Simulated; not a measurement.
Consider the formal exchange of groups at a B–O bond: `CCOB(Cl)Cl` + `F[SiH](F)F` → `F[Si](F)(F)B(Cl)Cl` + ethanol.

Gas-phase electronic energies from the program, PBE0-D4/def2-TZVP geometries. CCSD(T)/CBS is the MP2 limit (def2-TZVPP, def2-QZVPP) plus CCSD(T) − MP2 in def2-TZVPP, frozen cores. Functionals use def2-TZVPP. One conformer a species, not always the lowest.

| level | ΔE (kJ/mol) | difference from CCSD(T)/CBS |
| --- | --- | --- |
| LDA (SPW92) | 162.1 | -4.5 |
| revPBE-D4 | 145.7 | -20.9 |
| r2SCAN-D4 | 164.5 | -2.1 |
| r2SCAN0-D4 | 167.7 | 1.1 |
| B2PLYP | 169.4 | 2.8 |
| PBE-QIDH | 167.5 | 0.9 |
| BLYP | 157.4 | -9.2 |
| r2SCAN | 164.3 | -2.3 |
| MP2/def2-SVP | 191.2 | 24.6 |
| SCS-MP2/def2-QZVPP | 174.6 | 8.0 |
| CCSD(T)/CBS | 166.6 | 0 |

Largest T1 diagnostic among the species: 0.013.

In def2-TZVPP, CCSD(T) changes the Hartree–Fock value by −13.2 kJ/mol (the triples alone add −1.2 kJ/mol) and MP2 changes it by −5.5 kJ/mol. From r2SCAN to r2SCAN0 (25 % exact exchange), in def2-TZVPP and without D4, ΔE moves by +3.3 kJ/mol.

CCSD(T)/CBS has its own doubt, a few kJ/mol and more with outer-core shells, so smaller differences from it don't rank the levels.

Wall-clock times of runs on species here (5 to 11 atoms): revPBE-D4/def2-TZVPP single point (4 runs), 1.1 to 11 s each on 2 to 4 threads; CCSD(T)/def2-TZVPP single point (4 runs), 25 s to 4.1 min each on 2 to 4 threads, plus one NVIDIA H100 GPU for one of the runs. The processor wasn't recorded. Some GPUs were shared with other jobs. The program was a development build.
